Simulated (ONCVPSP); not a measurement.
# LDA (Perdew-Wang 92) ONCV dataset for actinium, scalar-relativistic all-electron reference.

ONCVPSP 4.0.1 was run on this input:

```
# ATOM AND REFERENCE CONFIGURATION
# atsym  z   nc   nv     iexc    psfile
  Ac 89.00   13    4  -001012      upf
#
#   n    l    f
    1    0    2.00
    2    0    2.00
    2    1    6.00
    3    0    2.00
    3    1    6.00
    3    2   10.00
    4    0    2.00
    4    1    6.00
    4    2   10.00
    4    3   14.00
    5    0    2.00
    5    1    6.00
    5    2   10.00
    6    0    2.00
    6    1    6.00
    6    2    1.00
    7    0    2.00
#
# PSEUDOPOTENTIAL AND OPTIMIZATION
# lmax
    3
#
#   l,   rc,      ep,       ncon, nbas, qcut
    0    2.90    0.00    4    8    4.50
    1    2.65    0.00    4    7    4.60
    2    4.00    0.00    4    8    3.60
    3    4.05    0.32    4    7    3.00
#
# LOCAL POTENTIAL
# lloc, lpopt,  rc(5),   dvloc0
    4    5    1.90    1.00
#
# VANDERBILT-KLEINMAN-BYLANDER PROJECTORs
# l, nproj, debl
    0    2    1.90
    1    2    3.70
    2    2    1.10
    3    1    3.90
#
# MODEL CORE CHARGE
# icmod, fcfact, rcfact
    3    4.00    1.70
#
# LOG DERIVATIVE ANALYSIS
# epsh1, epsh2, depsh
   -3.00    5.00    0.02
#
# OUTPUT GRID
# rlmax, drl
    6.00    0.01
#
# TEST CONFIGURATIONS
# ncnf
    4
# nvcnf
#   n    l    f
    4
    6    0    2.00
    6    1    6.00
    6    2    1.00
    7    0    1.00
#
    4
    6    0    2.00
    6    1    6.00
    6    2    1.00
    7    0    0.00
#
    4
    6    0    2.00
    6    1    6.00
    6    2    0.00
    7    0    0.00
#
    4
    6    0    1.00
    6    1    6.00
    6    2    1.00
    7    0    2.00
#
```

Command:

```bash
oncvpsp.x < Ac.dat > Ac.out
```

The program printed (shortened: citation, most of the input echo, consistency checks and plot data are left out):

```
ONCVPSP  (Optimized Norm-Conservinng Vanderbilt PSeudopotential)
scalar-relativistic version 4.0.1

#   n    l    f        energy (Ha)
    1    0    2.00    -3.9337951E+03
    2    0    2.00    -7.2625306E+02
    2    1    6.00    -6.0982084E+02
    3    0    2.00    -1.8109062E+02
    3    1    6.00    -1.4850420E+02
    3    2   10.00    -1.1881566E+02
    4    0    2.00    -4.4963459E+01
    4    1    6.00    -3.4308379E+01
    4    2   10.00    -2.3114909E+01
    4    3   14.00    -1.1063478E+01
    5    0    2.00    -9.6603251E+00
    5    1    6.00    -6.4349827E+00
    5    2   10.00    -2.9465798E+00
    6    0    2.00    -1.5004633E+00
    6    1    6.00    -7.4421212E-01
    6    2    1.00    -8.7215785E-02
    7    0    2.00    -1.5014197E-01

Reference configufation results
  iterations    23
  all-electron total energy (Ha)   -2.56908115D+04

Begin loop to  construct optimized pseudo wave functions
and semi-local pseudopoentials for all angular momenta

Calculating optimized projector #   1

 for l=   0

    Fraction of norm inside rc  0.983333
    Optimizing pswf for qcut=   4.51 a_B^-1,  ecut=  10.15 Ha
    Residual kinetic energy error=  4.49D-07 Ha

    Energy error per electron        Cutoff
         Ha          eV             Ha
         0.01000     0.27211        3.26
         0.00100     0.02721        6.16
         0.00010     0.00272        7.63
         0.00001     0.00027        8.76

Calculating optimized projector #   2

 for l=   0

    Fraction of norm inside rc  0.141044
    Optimizing pswf for qcut=   4.51 a_B^-1,  ecut=  10.15 Ha
    Residual kinetic energy error=  2.13D-06 Ha

    Energy error per electron        Cutoff
         Ha          eV             Ha
         0.01000     0.27211        1.95
         0.00100     0.02721        6.19
         0.00010     0.00272        7.99
         0.00001     0.00027        9.26

   Wellstate for l =  1  n =  9
     eigenvalue =   2.9558
     asymptotic potential =   3.4558
     half-point radius =  4.4600

Calculating optimized projector #   1

 for l=   1

    Fraction of norm inside rc  0.851970
    Optimizing pswf for qcut=   4.60 a_B^-1,  ecut=  10.56 Ha
    Residual kinetic energy error=  1.39D-05 Ha

    Energy error per electron        Cutoff
         Ha          eV             Ha
         0.01000     0.27211        2.95
         0.00100     0.02721        7.09
         0.00010     0.00272        9.07
         0.00001     0.00027       12.38

Calculating optimized projector #   2

 for l=   1

    Fraction of norm inside rc  0.171840
    Optimizing pswf for qcut=   4.60 a_B^-1,  ecut=  10.56 Ha
    Residual kinetic energy error=  5.70D-04 Ha

    Energy error per electron        Cutoff
         Ha          eV             Ha
         0.01000     0.27211        7.97
         0.00100     0.02721        9.93
         0.00010     0.00272       25.46
         0.00001     0.00027       30.28

   Wellstate for l =  2  n =  8
     eigenvalue =   1.0128
     asymptotic potential =   1.5128
     half-point radius =  6.2896

Calculating optimized projector #   1

 for l=   2

    Fraction of norm inside rc  0.688928
    Optimizing pswf for qcut=   3.60 a_B^-1,  ecut=   6.47 Ha
    Residual kinetic energy error=  2.28D-07 Ha

    Energy error per electron        Cutoff
         Ha          eV             Ha
         0.01000     0.27211        2.62
         0.00100     0.02721        3.72
         0.00010     0.00272        4.68
         0.00001     0.00027        5.34

Calculating optimized projector #   2

 for l=   2

    Fraction of norm inside rc  0.365935
    Optimizing pswf for qcut=   3.60 a_B^-1,  ecut=   6.47 Ha
    Residual kinetic energy error=  5.48D-06 Ha

    Energy error per electron        Cutoff
         Ha          eV             Ha
         0.01000     0.27211        3.60
         0.00100     0.02721        4.81
         0.00010     0.00272        5.59
         0.00001     0.00027        6.70

WARNING wellstate: localized bound state found for n= 5 l= 3
WARNING this state with energy -0.00437353
WARNING will be used for the first projector

Calculating optimized projector #   1

 for l=   3

    Fraction of norm inside rc  0.904674
    Optimizing pswf for qcut=   3.00 a_B^-1,  ecut=   4.49 Ha
    Residual kinetic energy error=  1.40D-02 Ha

    Energy error per electron        Cutoff
         Ha          eV             Ha
         0.01000     0.27211        5.28
         0.00100     0.02721       11.33
         0.00010     0.00272       17.40

Construct Vanderbilt / Kleinmman-Bylander projectors

B matrix Hermiticity error, ll=   0
   1   2    1.1346E-04

  Orthonormal projector coefficients  4.3095E+00  6.9431E-01

B matrix Hermiticity error, ll=   1
   1   2    3.1013E-04

  Orthonormal projector coefficients  4.3854E+00  7.9353E-01

B matrix Hermiticity error, ll=   2
   1   2   -4.7798E-05

  Orthonormal projector coefficients  2.0366E+00  2.6197E-01

Model core correction analysis
  based on d2Exc/dn_idn_j

d2excae - all-electron derivatives

   -2.100984D-02   -1.738921D-02   -5.206469D-03   -1.904122D-03
   -1.738917D-02   -1.871398D-02   -9.298575D-03   -3.898875D-03
   -5.206451D-03   -9.298442D-03   -1.497289D-02   -1.474975D-02
   -1.904089D-03   -3.898509D-03   -1.474676D-02   -1.936925D-02

d2excps - pseudofunction derivatives with no core correction

   -3.882706D-02   -2.417655D-02   -6.366767D-03   -3.708569D-03
   -2.417791D-02   -2.329358D-02   -1.039802D-02   -4.490230D-03
   -6.366951D-03   -1.039800D-02   -1.526614D-02   -1.484620D-02
   -3.709250D-03   -4.489901D-03   -1.484321D-02   -1.955920D-02

rms 2nd derivative error    5.262167E-03

rmatch, rhocmatch    1.4151    2.3364

Teter function model core charge with specified parameters

d2excps - pseudofunction derivatives with core correction

   -1.955470D-02   -1.417975D-02   -4.346686D-03   -2.031131D-03
   -1.417975D-02   -1.521247D-02   -7.950204D-03   -3.632171D-03
   -4.346635D-03   -7.949970D-03   -1.398784D-02   -1.442580D-02
   -2.031096D-03   -3.631781D-03   -1.442276D-02   -1.921312D-02

rms 2nd derivative error    1.609992E-03

Pseudoatom total energy  -30.455725

Diagnostic tests using Vanderbilt-Kleinman-Bylander pseudopotentials
  1 or more projectors used as specified by nproj input data

   l    rcore       rmatch      e in        delta e   norm test  slope test

   0   2.9009457   2.9890247  -1.5004633   0.0000005   1.0001221   1.0001123
   0   2.9009457   2.9890247  -0.1501420   0.0000004   1.0000189   1.0000154

   1   2.6519778   2.7324976  -0.7442121  -0.0000008   1.0000530   1.0000574
   1   2.6519778   2.7324976   2.9557879   0.0000115   1.0002118   1.0002118

   2   4.0071035   4.1287678  -0.0872158  -0.0000000   1.0000171   1.0000192
   2   4.0071035   4.1287678   1.0127842   0.0000047   1.0000748   1.0000748

   3   4.0553330   4.1784617  -0.0043735  -0.0000008   1.0000498   1.0000644

 Testing for bound ghosts
   n   l    E NL Schr. Eq   E Basis Diag.   E Cutoff

   1   0       -1.500463       -1.500462     31.58
   2   0       -0.150142       -0.145018     31.58

   2   1       -0.744213       -0.744209     31.78

   3   2       -0.087216       -0.087044     21.46

   4   3       -0.004374       -0.003852     13.16

 Testing for highly-localized positive-energy ghosts
       l    <radius>/rc     E Basis Diag.   E Cutoff

       0        0.661357        1.823366     31.58  WARNING - GHOST(+)

Test configuration 0

   n   l     f        eae           eps        diff
   1   0  2.0000-3933.79509404
   2   0  2.0000 -726.25305520
   2   1  6.0000 -609.82083695
   3   0  2.0000 -181.09062172
   3   1  6.0000 -148.50420240
   3   2 10.0000 -118.81566312
   4   0  2.0000  -44.96345944
   4   1  6.0000  -34.30837850
   4   2 10.0000  -23.11490863
   4   3 14.0000  -11.06347787
   5   0  2.0000   -9.66032507
   5   1  6.0000   -6.43498270
   5   2 10.0000   -2.94657981
   6   0  2.0000   -1.50046330   -1.50046279    5.15D-07
   6   1  6.0000   -0.74421212   -0.74421289   -7.71D-07
   6   2  1.0000   -0.08721579   -0.08721583   -4.90D-08
   7   0  2.0000   -0.15014197   -0.15014155    4.22D-07

    Total energies and differences
      AE_ref= -2.56908115D+04  AE_tst= -2.56908115D+04  dif=  0.00D+00
      PS_ref= -3.04557250D+01  PS_tst= -3.04557250D+01  dif=  2.49D-14
      PSP excitation error= -2.49D-14

Test configuration 1

   n   l     f        eae           eps        diff
   1   0  2.0000-3934.01256516
   2   0  2.0000 -726.46999675
   2   1  6.0000 -610.03777545
   3   0  2.0000 -181.30758877
   3   1  6.0000 -148.72116692
   3   2 10.0000 -119.03259605
   4   0  2.0000  -45.18039089
   4   1  6.0000  -34.52529446
   4   2 10.0000  -23.33180333
   4   3 14.0000  -11.28036998
   5   0  2.0000   -9.87690752
   5   1  6.0000   -6.65144054
   5   2 10.0000   -3.16274739
   6   0  2.0000   -1.71533214   -1.71644054   -1.11D-03
   6   1  6.0000   -0.95741846   -0.95750368   -8.52D-05
   6   2  1.0000   -0.28070114   -0.28065061    5.05D-05
   7   0  1.0000   -0.32789925   -0.32811812   -2.19D-04

    Total energies and differences
      AE_ref= -2.56908115D+04  AE_tst= -2.56905744D+04  dif=  2.37D-01
      PS_ref= -3.04557250D+01  PS_tst= -3.02184175D+01  dif=  2.37D-01
      PSP excitation error= -1.48D-04

Test configuration 2

   n   l     f        eae           eps        diff
   1   0  2.0000-3934.26520788
   2   0  2.0000 -726.72191275
   2   1  6.0000 -610.28968209
   3   0  2.0000 -181.55947982
   3   1  6.0000 -148.97305143
   3   2 10.0000 -119.28444915
   4   0  2.0000  -45.43215113
   4   1  6.0000  -34.77702066
   4   2 10.0000  -23.58349255
   4   3 14.0000  -11.53205035
   5   0  2.0000  -10.12794057
   5   1  6.0000   -6.90222054
   5   2 10.0000   -3.41297542
   6   0  2.0000   -1.96280337   -1.96598041   -3.18D-03
   6   1  6.0000   -1.20125093   -1.20187420   -6.23D-04
   6   2  1.0000   -0.49815289   -0.49838687   -2.34D-04

    Total energies and differences
      AE_ref= -2.56908115D+04  AE_tst= -2.56901510D+04  dif=  6.61D-01
      PS_ref= -3.04557250D+01  PS_tst= -2.97943866D+01  dif=  6.61D-01
      PSP excitation error= -7.77D-04

Test configuration 3

psatom: WARNING lschvkbb convergence error n,l,iter=   3   2   5
ea(ii),et,emin,emax -1.032498E-01 -1.135747E-01 -1.135747E-01 -1.135747E-01
run_config: WARNING for fully non-local PS atom, stg. 1
 WARNING no output for configuration 4

Test configuration 4

   n   l     f        eae           eps        diff
   1   0  2.0000-3934.24093039
   2   0  2.0000 -726.69436911
   2   1  6.0000 -610.26210179
   3   0  2.0000 -181.53121646
   3   1  6.0000 -148.94474269
   3   2 10.0000 -119.25609585
   4   0  2.0000  -45.40264064
   4   1  6.0000  -34.74725244
   4   2 10.0000  -23.55348241
   4   3 14.0000  -11.50192661
   5   0  2.0000  -10.09251471
   5   1  6.0000   -6.86443015
   5   2 10.0000   -3.36876608
   6   0  1.0000   -1.87544678   -1.89761270   -2.22D-02
   6   1  6.0000   -1.08805797   -1.09391865   -5.86D-03
   6   2  1.0000   -0.35107409   -0.34936542    1.71D-03
   7   0  2.0000   -0.37115922   -0.37254306   -1.38D-03

    Total energies and differences
      AE_ref= -2.56908115D+04  AE_tst= -2.56891292D+04  dif=  1.68D+00
      PS_ref= -3.04557250D+01  PS_tst= -2.87618814D+01  dif=  1.69D+00
      PSP excitation error= -1.15D-02
```

The run took about 4.5 s on one core of a shared server CPU.
